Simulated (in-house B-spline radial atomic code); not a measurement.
Whole-atom quantities along the 60-electron series, configuration [Kr] 4d10 4f14. Breit and QED terms are first order and not part of the total energy; the density at the nucleus is averaged over the nuclear charge. Computed with an all-electron radial atomic-structure program (B-spline basis): Dirac-Hartree-Fock, average of the configuration, finite nuclei.

For ions that NIST doesn't list, the configuration is carried over from the isoelectronic series.

| ion | Z | E/Z² (Eh) | Σ<r²> (bohr²) | n(0)/Z³ (bohr⁻³) | Lamb diamagnetic shielding (ppm) | repulsion over attraction | Breit energy (eV) | vacuum polarisation (eV) | Dirac less non-relativistic energy (Eh) |
| --- | --- | --- | --- | --- | --- | --- | --- | --- | --- |
| Lr43+ | 103 | -3.4593 | 3.2493 | 12.223 | 16252.5 | 0.096393 | 1490.88 | -435.93 | -4115.9 |
| Rf44+ | 104 | -3.4785 | 3.151 | 12.926 | 16556.1 | 0.09512 | 1546.17 | -464.98 | -4320.57 |
| Db45+ | 105 | ? | ? | ? | ? | ? | ? | ? | ? |
| Sg46+ | 106 | -3.5175 | 2.967 | 14.486 | 17186.1 | 0.092584 | 1662.22 | -529.44 | -4758.1 |
| Bh47+ | 107 | -3.5374 | 2.8808 | 15.351 | 17513.5 | 0.09132 | 1723.13 | -565.19 | -4991.83 |
| Hs48+ | 108 | ? | ? | ? | ? | ? | ? | ? | ? |
| Mt49+ | 109 | -3.5778 | 2.7188 | 17.193 | 18194.2 | 0.088804 | 1851.01 | -644.29 | -5490.92 |
| Ds50+ | 110 | -3.5985 | 2.6426 | 18.187 | 18548.7 | 0.08755 | 1918.17 | -688.07 | -5757.35 |
| Rg51+ | 111 | -3.6195 | 2.5695 | 19.342 | 18915.1 | 0.086292 | 1987.74 | -735.64 | -6036.78 |
| Cn52+ | 112 | -3.6409 | 2.4992 | 20.526 | 19291.8 | 0.085037 | 2059.64 | -786.45 | -6328.48 |
| Fl54+ | 114 | -3.6847 | 2.3665 | 23.184 | 20081.8 | 0.082527 | 2211.14 | -900.05 | -6953.02 |
| Mc55+ | 115 | -3.7072 | 2.3038 | 24.728 | 20497.7 | 0.081267 | 2291.06 | -963.94 | -7287.8 |
| Lv56+ | 116 | ? | ? | ? | ? | ? | ? | ? | ? |
| Ts57+ | 117 | -3.7535 | 2.1853 | 28.077 | 21371.7 | 0.078749 | 2459.68 | -1106.37 | -8004.07 |
| Og58+ | 118 | -3.7774 | 2.1292 | 29.983 | 21833.3 | 0.077485 | 2548.8 | -1186.43 | -8388.07 |

**Question.** Fill in the row of Db45+.

**Answer.** E/Z² (Eh): -3.4979; Σ<r²> (bohr²): 3.057; n(0)/Z³ (bohr⁻³): 13.679; Lamb diamagnetic shielding (ppm): 16867.1; repulsion over attraction: 0.09385; Breit energy (eV): 1603.26; vacuum polarisation (eV): -496.09; Dirac less non-relativistic energy (Eh): -4534.49.

**Question.** Fill in the row of Hs48+.

**Answer.** E/Z² (Eh): -3.5575; Σ<r²> (bohr²): 2.7981; n(0)/Z³ (bohr⁻³): 16.309; Lamb diamagnetic shielding (ppm): 17850.2; repulsion over attraction: 0.090056; Breit energy (eV): 1786.1; vacuum polarisation (eV): -603.73; Dirac less non-relativistic energy (Eh): -5236.47.

**Question.** Fill in the row of Lv56+.

**Answer.** E/Z² (Eh): -3.7301; Σ<r²> (bohr²): 2.2435; n(0)/Z³ (bohr⁻³): 26.313; Lamb diamagnetic shielding (ppm): 20926.6; repulsion over attraction: 0.080011; Breit energy (eV): 2373.8; vacuum polarisation (eV): -1032.25; Dirac less non-relativistic energy (Eh): -7637.44.

**Question.** With what power of Z does the column «vacuum polarisation (eV)» change over this range?

**Answer.** A fit of the logarithm of its size against log Z from Z = 103 to 118 has slope 7.36.

Cost: 30 timed runs behind this took 0.05 to 1.4 s of wall time each (median 0.38 s), on one thread (processor not recorded).
